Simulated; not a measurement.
`C=[CH][Al]([F])[F]` + HI → `[F][Al]([F])[I]` + ethylene at 700 K and 1 bar (ligand exchange at the Al–C bond).

Program: an electronic-structure code. Geometries: PBE0-D4/def2-TZVP. ΔE: electronic, gas phase. CBS: MP2 limit from def2 TZ/QZ plus the TZ coupled-cluster correction, frozen cores. This one scheme is used for every species. Elements past krypton have def2 core potentials. For I outer-core shells are correlated without core-valence functions, which leaves a few kJ/mol of doubt a bond. One conformer a species, not always the lowest.

```
             species  CCSD(T)/CBS energy (Eh)  H − E (kJ/mol)  S (J/(mol·K))
`C=[CH][Al]([F])[F]`               -519.65388           189.7          429.8
                  HI               -298.03592            34.6          231.7
   `[F][Al]([F])[I]`               -739.25894            61.7          382.1
               `C=C`                -78.48111           168.9          268.4
```

H − E and S are ideal-gas, rigid-rotor, harmonic terms from PBE0-D4/def2-TZVP, for one conformer and one mirror image of each species. 1 Eh = 2625.50 kJ/mol, R = 8.31446 J/(mol·K).

By hand: ΔE, ΔH, ΔS and ΔG.

ΔE = (-739.25894) + (-78.48111) − (-519.65388) − (-298.03592) = -0.05025 Eh = -131.9 kJ/mol. Δ(H − E) = 61.7 + 168.9 − 189.7 − 34.6 = 6.3, so ΔH = -125.6 kJ/mol. ΔS = 382.1 + 268.4 − 429.8 − 231.7 = -11.0 J/(mol·K). ΔG = -125.6 − 700 × (-11.0)/1000 = -117.9 kJ/mol.

By hand: the equilibrium constant, and the temperature at which ΔG would vanish if ΔH and ΔS stayed fixed.

log₁₀ K = −ΔG/(RT ln 10) = 8.8. ΔG = 0 at ΔH/ΔS = 11418 K, far beyond where these terms or the molecules hold.

The number of gas molecules stays the same, so ΔS is small and ΔH decides. A doubt of 5 kJ/mol in ΔE shifts log₁₀ K by 0.4 here. Other conformers and mirror images would add mixing entropy, several J/(mol·K) or more a flexible species. These are equilibria of isolated gas molecules and say nothing of rates. Largest T1 diagnostic: 0.013 (customary marks: 0.02 for closed shells, 0.045 for open ones).

Wall-clock times of runs on species here (2 to 8 atoms): PBE0-D4/def2-TZVP relaxation (4 runs), 2 to 22 s each; PBE0-D4/def2-TZVP vibrational analysis (4 runs), 3.6 s to 1.9 min each. They ran on 2 threads of AMD EPYC 7R13 (where recorded). Some hosts were shared with other jobs. The program was a development build.
